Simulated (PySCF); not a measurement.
## Quadrupole couplings in trans-Sn(NCMe)2F4 (SMILES CC#[N]->[Sn]([F])([F])([F])([F])<-[N]#CC)

Geometry:
| atom | x (Å) | y (Å) | z (Å) |
| --- | --- | --- | --- |
| Sn1 | 0.099 | 0.003 | 0.003 |
| N2 | 0.083 | -0.005 | 2.292 |
| C3 | 0.020 | -0.009 | 3.440 |
| C4 | -0.061 | -0.012 | 4.883 |
| H5 | 0.435 | 0.884 | 5.283 |
| H6 | 0.437 | -0.908 | 5.279 |
| H7 | -1.116 | -0.013 | 5.192 |
| N8 | 0.069 | 0.026 | -2.285 |
| C9 | 0.003 | 0.016 | -3.432 |
| C10 | -0.081 | 0.006 | -4.875 |
| H11 | -0.717 | -0.829 | -5.202 |
| H12 | 0.924 | -0.115 | -5.303 |
| H13 | -0.515 | 0.953 | -5.227 |
| F14 | 2.038 | 0.011 | 0.000 |
| F15 | -1.843 | -0.013 | 0.014 |
| F16 | 0.086 | 1.943 | 0.015 |
| F17 | 0.110 | -1.938 | -0.015 |

Calculated values (PySCF integrals, density fitting): field gradients with picture change, PBE0/pcSseg-1 (x2c-TZVPall-2c with s functions decontracted on Sn), 2c X2C, spin–orbit coupling included (SNSO), no solvent, Gaussian nuclear model, structure from PBE0-D3(BJ)/def2-SVP.

Quadrupole moments (barn): 14N 0.02044.

**Question.** Give Vzz, the asymmetry η and eQq/h.

**Answer.** 
```csv
nucleus,atoms,Vzz (au),η,eQq/h (MHz)
14N,N2/N8,-0.563,0.00,-2.70
```

**Question.** What do the heavy atoms' gradients become without picture change?

**Answer.** 
```json
{"atoms": "Sn1", "with picture change": "3.546", "without": "3.904"}
```

Vzz in au. Without picture change the untransformed operator acts on decoupled orbitals, whose amplitude near the nucleus is too large.

The PySCF run behind this (17 atoms in its input) took 8.8 min of wall time on one thread of Arm Neoverse V1, with a peak memory of 2.2 GiB. The host was shared, so the time is rough.
